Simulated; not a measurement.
**A geometry optimisation of CH9HfN3 with PBE0-D4/def2-SVP**

The starting geometry of this gas-phase triplet was optimised with GFN2-xTB.

```yaml
atoms:
  - { symbol: C, position_ang: [-1.4315, 1.2358, 0.5262] }
  - { symbol: Hf, position_ang: [0.3647, -0.0874, -0.0055] }
  - { symbol: N, position_ang: [1.5822, 1.0541, 1.1817] }
  - { symbol: N, position_ang: [-0.8188, -1.7585, -0.0219] }
  - { symbol: N, position_ang: [1.6023, -0.4728, -1.5841] }
  - { symbol: H, position_ang: [-1.6792, 0.9871, 1.5565] }
  - { symbol: H, position_ang: [-1.1559, 2.2844, 0.4402] }
  - { symbol: H, position_ang: [-2.2633, 1.0051, -0.1355] }
  - { symbol: H, position_ang: [1.2676, 1.4475, 2.0662] }
  - { symbol: H, position_ang: [2.1046, 1.7896, 0.7079] }
  - { symbol: H, position_ang: [-1.1353, -2.0719, -0.9388] }
  - { symbol: H, position_ang: [-1.6044, -1.8832, 0.6133] }
  - { symbol: H, position_ang: [1.5788, -1.4630, -1.8339] }
  - { symbol: H, position_ang: [2.5753, -0.2681, -1.3510] }
```

Problem. Where would you expect an optimisation with PBE0-D4/def2-SVP to take it?

Solution. It falls apart into H6HfN3 + CH3. Contacts that open: C1–Hf2 (2.29 → 4.04 Å).

The energy falls by 1.43 eV over 31 steps:

| step | E − E(last) (eV) |
| --- | --- |
| 1 | 1.428 |
| 4 | 0.335 |
| 8 | 0.125 |
| 11 | 0.008 |
| 14 | 0.002 |
| 18 | 0.000 |
| 21 | 0.000 |
| 24 | 0.000 |
| 28 | 0.000 |
| 31 | 0.000 |

Final geometry (Å):

```xyz
14

C    -2.1388    1.7206    1.0610
Hf    0.9516   -0.4969   -0.3080
N     1.3818    1.0290    0.9683
N    -0.7888   -1.5452   -0.1115
N     2.2797   -1.0005   -1.7670
H    -2.8065    1.6830    1.9231
H    -1.5469    2.6159    0.8665
H    -2.1107    0.8940    0.3485
H     0.7399    1.3933    1.6711
H     2.2505    1.5551    1.0401
H    -1.1124   -2.2952   -0.7200
H    -1.4649   -1.4552    0.6448
H     2.1809   -1.7553   -2.4438
H     3.1714   -0.5438   -1.9515
```

The end wasn't checked by frequencies. Open shells are spin-unrestricted. The triplet needn't be the ground state. Atoms past krypton carry core potentials, without spin–orbit terms. Run with an electronic-structure code, 4.3 min on 2 threads of Arm Neoverse V2, with other jobs on the host.
